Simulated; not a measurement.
`C[O][GeH]([OH])[F]` + HCl → `C[O][GeH]([F])[Cl]` + H₂O  (ligand exchange at a Ge–O bond)

Calculated with an electronic-structure code (gas phase, PBE0-D4/def2-TZVP geometries, no zero-point term in ΔE). CCSD(T)/CBS adds triple-zeta CCSD(T) − MP2 to the extrapolated MP2 energy (def2 sets, frozen cores). This one scheme is used for every species. Functionals use def2-TZVPP. For Ge outer-core shells are correlated without core-valence functions, which leaves a few kJ/mol of doubt a bond. Scalar relativity is left out up to krypton. Each species was taken in one conformer, which may not be the lowest.

`C[O][GeH]([OH])[F]`:

Cartesian coordinates in Å:
```
C -0.629 1.401 -0.384
O -0.303 0.207 -1.071
Ge 0.495 -1.107 -0.243
O -0.322 -1.465 1.272
F 2.082 -0.590 0.240
H 0.269 1.978 -0.140
H -1.257 1.999 -1.045
H -1.184 1.200 0.538
H 0.595 -2.287 -1.197
H 0.254 -1.336 2.031
```

HCl:

```xyz
2

Cl    0.145    0.600   -0.166
H    -0.145   -0.600    0.166
```

`C[O][GeH]([F])[Cl]`:

Cartesian coordinates in Å:
```
C -0.981 1.013 -0.233
O -0.150 0.418 0.744
Ge 1.005 -0.820 0.321
F 1.438 -1.516 1.829
Cl 0.058 -2.332 -0.847
H -0.403 1.580 -0.973
H -1.590 0.269 -0.756
H -1.646 1.705 0.287
H 2.269 -0.317 -0.373
```

H₂O:

Cartesian coordinates in Å:
```
O 0.193 -0.083 0.328
H 0.565 0.108 -0.536
H -0.758 -0.025 0.208
```

```tsv
level	ΔE (kJ/mol)
r2SCAN	-27.8
SCS-MP2/def2-TZVPP	-22.3
```

What does CCSD(T)/CBS give? (Estimate.)

Computed: -27.1 kJ/mol. The listed levels differ from it by -0.7, 4.8 kJ/mol.

Largest T1 diagnostic among the species: 0.012.

CCSD(T)/CBS has its own doubt, a few kJ/mol and more with outer-core shells, so smaller differences from it don't rank the levels.

Wall times of runs on species here (2 to 10 atoms): PBE0-D4/def2-TZVP relaxation (3 runs), 0.65 to 46 s each on 2 threads, plus one NVIDIA H100 GPU for one of the runs; CCSD(T)/def2-TZVPP single point (4 runs), 0.25 s to 4.2 min each on 2 to 4 threads, plus one NVIDIA H100 GPU for one of the runs. They ran on AMD EPYC 7R13 or Arm Neoverse V1 (where recorded). Some hosts and some GPUs were shared with other jobs. The program was a development build.
